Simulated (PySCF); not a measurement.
PySCF input file for C₃H₈FNSi, SMILES F[C@H]([SiH3])/C=N/C, ωB97X/def2-TZVP. Geometry optimised at B3LYP-D3(BJ)/def2-SVP. The structure was generated by enumeration; whether it is a known compound was not checked. One conformer was computed; it need not be the lowest.

```python
import numpy as np
from pyscf import gto, scf, dft, lo
from pyscf.data import radii
from pyscf.prop.polarizability import rks as pol

mol = gto.M(
    atom='''
    C     2.67886526    1.06489946    0.20482899
    N     1.31221048    0.62601742    0.34300657
    C     0.91638007   -0.40291837   -0.27890490
    C    -0.48833065   -0.90349136   -0.11089532
    F    -0.96285568   -1.34174234   -1.35225305
    Si   -1.67063293    0.43231839    0.60065851
    H     3.28007899    0.44799370   -0.49265698
    H     3.16729432    1.05801299    1.19369169
    H     2.69088203    2.11165078   -0.14125971
    H     1.56319347   -0.98831021   -0.96739519
    H    -0.47227940   -1.78524332    0.56088737
    H    -1.35447012    0.71812298    2.02540750
    H    -3.04791980   -0.13549651    0.51983203
    H    -1.59917878    1.66343262   -0.22866687
    ''',
    basis='def2-TZVP',
    charge=0,
    spin=0,
    max_memory=1600,
    verbose=4,
)
mf = dft.RKS(mol, xc='wb97x').density_fit(auxbasis='def2-universal-jkfit')
mf.grids.level = 3
mf.conv_tol = 1e-10
mf.max_cycle = 100
mf.kernel()
mf.analyze()

# [left out here: the lines that compute and print the populations, bond orders and multipoles]
```

Program output:

```
PySCF version 2.14.0

[INPUT] verbose = 4
[INPUT] num. atoms = 14
[INPUT] num. electrons = 56
[INPUT] charge = 0
[INPUT] spin (= nelec alpha-beta = 2S) = 0
[INPUT] symmetry False subgroup None
[INPUT] Mole.unit = angstrom
[INPUT] Symbol           X                Y                Z      unit          X                Y                Z       unit  Magmom
[INPUT]  1 C      2.678865260000   1.064899460000   0.204828990000 AA    5.062321666012   2.012368329597   0.387070693471 Bohr   0.0
[INPUT]  2 N      1.312210480000   0.626017420000   0.343006570000 AA    2.479718424984   1.183001473007   0.648188476226 Bohr   0.0
[INPUT]  3 C      0.916380070000  -0.402918370000  -0.278904900000 AA    1.731707358310  -0.761405369856  -0.527053875799 Bohr   0.0
[INPUT]  4 C     -0.488330650000  -0.903491360000  -0.110895320000 AA   -0.922811186731  -1.707351226311  -0.209561783296 Bohr   0.0
[INPUT]  5 F     -0.962855680000  -1.341742340000  -1.352253050000 AA   -1.819533532682  -2.535525552333  -2.555387915608 Bohr   0.0
[INPUT]  6 Si    -1.670632930000   0.432318390000   0.600658510000 AA   -3.157038692380   0.816963355713   1.135080078289 Bohr   0.0
[INPUT]  7 H      3.280078990000   0.447993700000  -0.492656980000 AA    6.198450958040   0.846585398531  -0.930986765555 Bohr   0.0
[INPUT]  8 H      3.167294320000   1.058012990000   1.193691690000 AA    5.985318820691   1.999354787332   2.255750371269 Bohr   0.0
[INPUT]  9 H      2.690882030000   2.111650780000  -0.141259710000 AA    5.085030070214   3.990441644924  -0.266942164335 Bohr   0.0
[INPUT] 10 H      1.563193470000  -0.988310210000  -0.967395190000 AA    2.954007538009  -1.867635623011  -1.828111963322 Bohr   0.0
[INPUT] 11 H     -0.472279400000  -1.785243320000   0.560887370000 AA   -0.892478720274  -3.373620940509   1.059923516028 Bohr   0.0
[INPUT] 12 H     -1.354470120000   0.718122980000   2.025407500000 AA   -2.559577570707   1.357055755957   3.827465465640 Bohr   0.0
[INPUT] 13 H     -3.047919800000  -0.135496510000   0.519832030000 AA   -5.759733671639  -0.256051294734   0.982340167477 Bohr   0.0
[INPUT] 14 H     -1.599178780000   1.663432620000  -0.228666870000 AA   -3.022009918416   3.143432078468  -0.432117758062 Bohr   0.0

nuclear repulsion = 291.220090419383
number of shells = 100
number of NR pGTOs = 357
number of NR cGTOs = 240
basis = def2-TZVP
ecp = {}


[settings echo left out]
init E= -563.662858646852
  HOMO = -0.286503572857975  LUMO = -0.0415847274697327  gap/eV = 6.66458
cycle= 1 E= -563.147869485429  delta_E= 0.515  |g|= 0.605  |ddm|= 2.67
  HOMO = -0.338925914570025  LUMO = 0.0477041437280968  gap/eV = 10.52074
cycle= 2 E= -563.145525163918  delta_E= 0.00234  |g|= 0.714  |ddm|= 0.698
  HOMO = -0.373684085417047  LUMO = 0.0532577464783859  gap/eV = 11.61768
cycle= 3 E= -563.224693805029  delta_E= -0.0792  |g|= 0.0482  |ddm|= 0.339
  HOMO = -0.36984862139235  LUMO = 0.0595224504132874  gap/eV = 11.68378
cycle= 4 E= -563.225387321227  delta_E= -0.000694  |g|= 0.0218  |ddm|= 0.0691
  HOMO = -0.373235474210529  LUMO = 0.0588575229149271  gap/eV = 11.75785
cycle= 5 E= -563.225498772085  delta_E= -0.000111  |g|= 0.0101  |ddm|= 0.0283
  HOMO = -0.372028544373398  LUMO = 0.0592738871270463  gap/eV = 11.73634
cycle= 6 E= -563.225522946534  delta_E= -2.42e-05  |g|= 0.00316  |ddm|= 0.0102
  HOMO = -0.372269958891141  LUMO = 0.0592450296338887  gap/eV = 11.74212
cycle= 7 E= -563.225525836753  delta_E= -2.89e-06  |g|= 0.000805  |ddm|= 0.00468
  HOMO = -0.372310380762657  LUMO = 0.0592597874761  gap/eV = 11.74362
cycle= 8 E= -563.225526184013  delta_E= -3.47e-07  |g|= 0.000319  |ddm|= 0.00187
  HOMO = -0.372352195554615  LUMO = 0.0592430063299033  gap/eV = 11.74430
cycle= 9 E= -563.225526230972  delta_E= -4.7e-08  |g|= 7.92e-05  |ddm|= 0.000703
  HOMO = -0.372350313799977  LUMO = 0.0592531017880061  gap/eV = 11.74453
cycle= 10 E= -563.225526234575  delta_E= -3.6e-09  |g|= 2.21e-05  |ddm|= 0.000188
  HOMO = -0.372356476414725  LUMO = 0.0592473370435037  gap/eV = 11.74454
cycle= 11 E= -563.225526234876  delta_E= -3.01e-10  |g|= 8.87e-06  |ddm|= 5.34e-05
  HOMO = -0.372355010090636  LUMO = 0.0592489761245549  gap/eV = 11.74454
cycle= 12 E= -563.225526234915  delta_E= -3.89e-11  |g|= 3.96e-06  |ddm|= 1.74e-05
  HOMO = -0.372355749650701  LUMO = 0.0592485825187257  gap/eV = 11.74455
Extra cycle  E= -563.225526234918  delta_E= -3.41e-12  |g|= 3.63e-06  |ddm|= 7.49e-06
converged SCF energy = -563.225526234918
**** SCF Summaries ****
Total Energy =                        -563.225526234918334
Nuclear Repulsion Energy =             291.220090419383098
One-electron Energy =                -1352.852079736605901
Two-electron Energy =                  498.406463082304526
Two-electron Coulomb Energy =          555.884337991724237
DFT Exchange-Correlation Energy =      -57.477874909419725
HOMO-LUMO gap [eV] =                    11.744552090566581
**** MO energy ****
MO #1   energy= -66.1094275804137  occ= 2
MO #2   energy= -24.729127039773   occ= 2
[...]
pop of  2 C 4dz^2         0.00008
pop of  2 C 4dxz          0.00033
pop of  2 C 4dx2-y2       0.00022
pop of  2 C 4f-3          0.00036
pop of  2 C 4f-2          0.00079
pop of  2 C 4f-1          0.00032
pop of  2 C 4f+0          0.00037
pop of  2 C 4f+1          0.00028
pop of  2 C 4f+2          0.00027
pop of  2 C 4f+3          0.00036
pop of  3 C 1s            1.99992
pop of  3 C 2s            1.03168
pop of  3 C 3s            0.00335
pop of  3 C 4s            0.00239
pop of  3 C 5s            0.00026
pop of  3 C 2px           1.04171
pop of  3 C 2py           1.13831
pop of  3 C 2pz           0.77784
pop of  3 C 3px           0.00362
pop of  3 C 3py           0.00387
pop of  3 C 3pz           0.00568
pop of  3 C 4px           0.00089
pop of  3 C 4py           0.00132
pop of  3 C 4pz           0.00064
pop of  3 C 3dxy          0.00209
pop of  3 C 3dyz          0.00359
pop of  3 C 3dz^2         0.00340
pop of  3 C 3dxz          0.00289
pop of  3 C 3dx2-y2       0.00148
pop of  3 C 4dxy          0.00039
pop of  3 C 4dyz          0.00033
pop of  3 C 4dz^2         0.00026
pop of  3 C 4dxz          0.00043
pop of  3 C 4dx2-y2       0.00039
pop of  3 C 4f-3          0.00045
pop of  3 C 4f-2          0.00033
pop of  3 C 4f-1          0.00044
pop of  3 C 4f+0          0.00034
pop of  3 C 4f+1          0.00026
pop of  3 C 4f+2          0.00030
pop of  3 C 4f+3          0.00023
pop of  4 F 1s            1.99997
pop of  4 F 2s            1.85046
pop of  4 F 3s            0.00398
pop of  4 F 4s            0.00042
pop of  4 F 5s            0.00002
pop of  4 F 2px           1.91654
pop of  4 F 2py           1.92716
pop of  4 F 2pz           1.61755
pop of  4 F 3px           0.00378
pop of  4 F 3py           0.00325
pop of  4 F 3pz           0.00158
pop of  4 F 4px           0.00018
pop of  4 F 4py           0.00015
pop of  4 F 4pz           0.00020
pop of  4 F 3dxy          0.00031
pop of  4 F 3dyz          0.00144
pop of  4 F 3dz^2         0.00208
pop of  4 F 3dxz          0.00153
pop of  4 F 3dx2-y2       0.00025
pop of  4 F 4dxy          0.00003
pop of  4 F 4dyz          0.00014
pop of  4 F 4dz^2         0.00020
pop of  4 F 4dxz          0.00015
pop of  4 F 4dx2-y2       0.00003
pop of  4 F 4f-3          0.00000
pop of  4 F 4f-2          0.00003
pop of  4 F 4f-1          0.00007
pop of  4 F 4f+0          0.00006
pop of  4 F 4f+1          0.00007
pop of  4 F 4f+2          0.00002
pop of  4 F 4f+3          0.00000
pop of  5 Si 1s           1.99999
pop of  5 Si 2s           1.99969
pop of  5 Si 3s           1.06164
pop of  5 Si 4s           0.00397
pop of  5 Si 5s           0.00020
pop of  5 Si 2px          1.99985
pop of  5 Si 2py          1.99985
pop of  5 Si 2pz          1.99986
pop of  5 Si 3px          0.77073
pop of  5 Si 3py          0.76076
pop of  5 Si 3pz          0.81516
pop of  5 Si 4px          0.01031
pop of  5 Si 4py          0.01025
pop of  5 Si 4pz          0.01120
pop of  5 Si 5px          0.00080
pop of  5 Si 5py          0.00072
pop of  5 Si 5pz          0.00050
pop of  5 Si 6px          0.00006
pop of  5 Si 6py          0.00006
pop of  5 Si 6pz          0.00005
pop of  5 Si 3dxy         0.00761
pop of  5 Si 3dyz         0.00635
pop of  5 Si 3dz^2        0.00901
pop of  5 Si 3dxz         0.00272
pop of  5 Si 3dx2-y2      0.00508
pop of  5 Si 4dxy         0.00125
pop of  5 Si 4dyz         0.00185
pop of  5 Si 4dz^2        0.00205
pop of  5 Si 4dxz         0.00050
pop of  5 Si 4dx2-y2      0.00256
pop of  5 Si 4f-3         0.00084
pop of  5 Si 4f-2         0.00014
pop of  5 Si 4f-1         0.00039
pop of  5 Si 4f+0         0.00074
pop of  5 Si 4f+1         0.00044
pop of  5 Si 4f+2         0.00030
pop of  5 Si 4f+3         0.00032
pop of  6 H 1s            0.90516
pop of  6 H 2s            0.00403
pop of  6 H 3s            0.00211
pop of  6 H 2px           0.00039
pop of  6 H 2py           0.00034
pop of  6 H 2pz           0.00041
pop of  7 H 1s            0.86554
pop of  7 H 2s            0.00477
pop of  7 H 3s            0.00232
pop of  7 H 2px           0.00021
pop of  7 H 2py           0.00005
pop of  7 H 2pz           0.00074
pop of  8 H 1s            0.86456
pop of  8 H 2s            0.00482
pop of  8 H 3s            0.00235
pop of  8 H 2px           0.00006
pop of  8 H 2py           0.00082
pop of  8 H 2pz           0.00012
pop of  9 H 1s            0.90246
pop of  9 H 2s            0.00555
pop of  9 H 3s            0.00275
pop of  9 H 2px           0.00051
pop of  9 H 2py           0.00034
pop of  9 H 2pz           0.00046
pop of  10 H 1s           0.86807
pop of  10 H 2s           0.00476
pop of  10 H 3s           0.00251
pop of  10 H 2px          0.00018
pop of  10 H 2py          0.00083
pop of  10 H 2pz          0.00040
pop of  11 H 1s           1.08223
pop of  11 H 2s           0.00293
pop of  11 H 3s           0.00059
pop of  11 H 2px          0.00030
pop of  11 H 2py          0.00022
pop of  11 H 2pz          0.00395
pop of  12 H 1s           1.09630
pop of  12 H 2s           0.00284
pop of  12 H 3s           0.00072
pop of  12 H 2px          0.00368
pop of  12 H 2py          0.00067
pop of  12 H 2pz          0.00005
pop of  13 H 1s           1.08179
pop of  13 H 2s           0.00305
pop of  13 H 3s           0.00044
pop of  13 H 2px          0.00008
pop of  13 H 2py          0.00289
pop of  13 H 2pz          0.00137
 [note: PySCF takes these on meta-Lowdin orbitals]
 ** Mulliken atomic charges  **
charge of    0C =     -0.22174
charge of    1N =     -0.23935
charge of    2C =      0.04134
charge of    3C =     -0.02909
charge of    4F =     -0.33165
charge of    5Si =      0.51220
charge of    6H =      0.08757
charge of    7H =      0.12637
charge of    8H =      0.12727
charge of    9H =      0.08793
charge of   10H =      0.12325
charge of   11H =     -0.09023
charge of   12H =     -0.10426
charge of   13H =     -0.08962
Dipole moment(X, Y, Z, Debye):  1.96832, -0.24971,  0.62478
Mulliken charges [-0.2184 -0.2667 -0.0436  0.0677 -0.2398  0.2308  0.0862  0.1334  0.1344
  0.1108  0.1041 -0.0311 -0.0403 -0.0274] spin [0. 0. 0. 0. 0. 0. 0. 0. 0. 0. 0. 0. 0. 0.]
lowdin charges [-0.3284  0.0904 -0.2344 -0.428   0.084   0.3032  0.1042  0.1211  0.1213
  0.127   0.1449 -0.0338 -0.0381 -0.0335] spin [0. 0. 0. 0. 0. 0. 0. 0. 0. 0. 0. 0. 0. 0.]
meta_lowdin charges [-0.2217 -0.2394  0.0413 -0.0291 -0.3317  0.5122  0.0876  0.1264  0.1273
  0.0879  0.1232 -0.0902 -0.1043 -0.0896] spin [0. 0. 0. 0. 0. 0. 0. 0. 0. 0. 0. 0. 0. 0.]
IAO charges [-0.2924 -0.2693  0.0333 -0.1011 -0.339   0.6615  0.1124  0.1556  0.1567
  0.1127  0.1515 -0.1242 -0.1366 -0.121 ] spin [0. 0. 0. 0. 0. 0. 0. 0. 0. 0. 0. 0. 0. 0.]
bond order C1-N2: Mayer 0.936, Wiberg (Lowdin) 1.385
bond order C1-C3: Mayer 0.035, Wiberg (Lowdin) 0.294
bond order N2-C3: Mayer 1.949, Wiberg (Lowdin) 2.265
bond order N2-C4: Mayer -0.045, Wiberg (Lowdin) 0.207
bond order C3-C4: Mayer 0.996, Wiberg (Lowdin) 1.237
bond order C3-F5: Mayer 0.010, Wiberg (Lowdin) 0.115
bond order C4-F5: Mayer 0.957, Wiberg (Lowdin) 1.586
bond order C3-Si6: Mayer 0.013, Wiberg (Lowdin) 0.156
bond order C4-Si6: Mayer 0.916, Wiberg (Lowdin) 1.047
bond order F5-Si6: Mayer 0.022, Wiberg (Lowdin) 0.107
bond order C1-H7: Mayer 0.972, Wiberg (Lowdin) 0.916
bond order C1-H8: Mayer 0.967, Wiberg (Lowdin) 0.916
bond order C1-H9: Mayer 0.969, Wiberg (Lowdin) 0.917
bond order C3-H10: Mayer 0.934, Wiberg (Lowdin) 0.839
bond order C4-H11: Mayer 0.938, Wiberg (Lowdin) 0.830
bond order Si6-H12: Mayer 0.952, Wiberg (Lowdin) 0.954
bond order Si6-H13: Mayer 0.966, Wiberg (Lowdin) 0.951
bond order Si6-H14: Mayer 0.962, Wiberg (Lowdin) 0.956
dipole / D [ 1.9683 -0.2497  0.6248] traceless quadrupole (Buckingham) / D A [[ 4.0887 -0.4194 -3.0748]
 [-0.4194 -0.0272 -3.7174]
 [-3.0748 -3.7174 -4.0615]]
ESP charges [-0.3939 -0.2753  0.2445 -0.0235 -0.2249  0.2222  0.1251  0.1599  0.1721
  0.0588  0.1104 -0.078  -0.0574 -0.04  ]
Isotropic polarizability 71.9146159129
Polarizability anisotropy 18.2141158062
 [note: both in bohr^3. This anisotropy is taken from the diagonal elements only (83.40, 69.59, 62.76) and depends on the orientation; with the off-diagonal elements (xy 7.01, xz -1.19, yz 6.40) the rotationally invariant anisotropy is larger]
```

The run converged.
